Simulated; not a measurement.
Question: The table gives one normalised radial function P(r) = r R(r) of Rn52+ in [Ar] 3d10 4s2 4p4 (r in bohr). Method: scalar-relativistic Kohn-Sham, PBE, spin-unpolarised, spherical densities, point nucleus; computed with a radial shooting solver on a logarithmic mesh with Libxc functionals.

r	P
0.0007532	0.1505
0.0008493	0.1636
0.0009653	0.1785
0.001097	0.1944
0.001247	0.2114
0.001406	0.2281
0.001598	0.2468
0.001816	0.2663
0.002064	0.2862
0.002327	0.3052
0.002645	0.3252
0.003006	0.3448
0.003417	0.3631
0.003852	0.3785
0.004378	0.3923
0.004976	0.4022
0.005656	0.4069
0.006377	0.4053
0.007247	0.3957
0.008237	0.3763
0.009362	0.3452
0.01064	0.3009
0.012	0.2461
0.01363	0.1726
0.0155	0.0838
0.01761	-0.0193
0.01986	-0.1263
0.02257	-0.2467
0.02565	-0.3664
0.02916	-0.4755
0.03287	-0.5570
0.03736	-0.6085
0.04246	-0.6092
0.04826	-0.5465
0.05441	-0.4235
0.06185	-0.2247
0.07029	0.0309
0.07989	0.3149
0.09007	0.5687
0.1024	0.7740
0.1164	0.8559
0.1322	0.7684
0.1503	0.4949
0.1695	0.0947
0.1926	-0.4080
0.2189	-0.8640
0.2488	-1.1270
0.2805	-1.0911
0.3188	-0.7106
0.3624	-0.0451
0.4118	0.7263
0.4643	1.3402
0.5278	1.6978
0.5998	1.6801
0.6817	1.3621
0.7686	0.9436
0.8736	0.5308
0.9929	0.2443
1.128	0.0905
1.272	0.0287
1.446	0.0065
1.644	0.0011

Which n and l does it have? It may be an empty orbital.

Answer: n = 5, l = 0: the number of nodes gives n - l - 1 = 4, the rise at small r (about r^(l+1), flatter next to the nucleus through relativity) gives l, and the extent must fit the shell. The curve is that of 5s. 5s (empty): eigenvalue -1993.0 eV, 4 radial nodes at r = 0.0172, 0.0693, 0.174, 0.365 bohr, <r> = 0.539 bohr, 90 % of the charge inside 0.747 bohr.

Cost: the run behind this took 0.15 s of wall time on one thread (processor not recorded).
